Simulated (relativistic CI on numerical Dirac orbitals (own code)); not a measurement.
## Radial parameters of Rn²⁸⁺

Method of calculation: Dirac-Coulomb-Breit CI, KLI orbitals optimised for each configuration, QED by a radiative potential, unscaled Slater integrals (own radial code, finite nucleus).

Slater integrals F^k, G^k are unscaled and averaged over j, outside the closed core [Ar] 3d10; ζ comes from projecting the Hamiltonian with its Breit term on Σ l·s of the shell.

- 4s²4p⁶4d¹⁰4f¹²: F^2(4f,4f) = 274620, F^4(4f,4f) = 177980, F^6(4f,4f) = 129810, ζ(4f) = 17134 cm⁻¹; <r>(4f) = 0.3768, <r^2>(4f) = 0.1642 (bohr units).
- 4s²4p⁶4d¹⁰4f¹¹5s: F^2(4f,4f) = 277250, F^4(4f,4f) = 179800, F^6(4f,4f) = 131180, ζ(4f) = 17491, G^3(4f,5s) = 40657 cm⁻¹; <r>(4f) = 0.3738, <r^2>(4f) = 0.1616, <r>(5s) = 0.6728, <r^2>(5s) = 0.5042 (bohr units).
- 4s²4p⁶4d¹⁰4f¹⁰5s²: F^2(4f,4f) = 280050, F^4(4f,4f) = 181740, F^6(4f,4f) = 132630, ζ(4f) = 17852 cm⁻¹; <r>(4f) = 0.3707, <r^2>(4f) = 0.1587 (bohr units).

Averages of the first 10 configurations, taken without configuration mixing, which lowers the lowest level and can move excited configurations by several eV; other configurations of the list can lie among them:

| Configuration | Parity | States | Average energy above the lowest level (eV) |
| --- | --- | --- | --- |
| 4s²4p⁶4d¹⁰4f¹² | even | 91 | 9.5 |
| 4s²4p⁶4d¹⁰4f¹¹5s | odd | 728 | 129.2 |
| 4s²4p⁶4d¹⁰4f¹⁰5s² | even | 1001 | 260.1 |
| 4s²4p⁶4d⁹4f¹³ | odd | 140 | 328.3 |
| 4s²4p⁶4d¹⁰4f¹¹5p | even | 2184 | 221.0 |
| 4s²4p⁶4d¹⁰4f¹⁰5s5p | odd | 12012 | 348.7 |
| 4s²4p⁶4d⁸4f¹⁴ | even | 45 | 649.7 |
| 4s²4p⁵4d¹⁰4f¹³ | even | 84 | 633.3 |
| 4s²4p⁶4d⁹4f¹²5s | even | 1820 | 446.2 |
| 4s²4p⁶4d¹⁰4f¹¹5f | even | 5096 | 451.3 |

Timing: the calculation behind this took 3 s of wall time on one thread (processor not recorded).
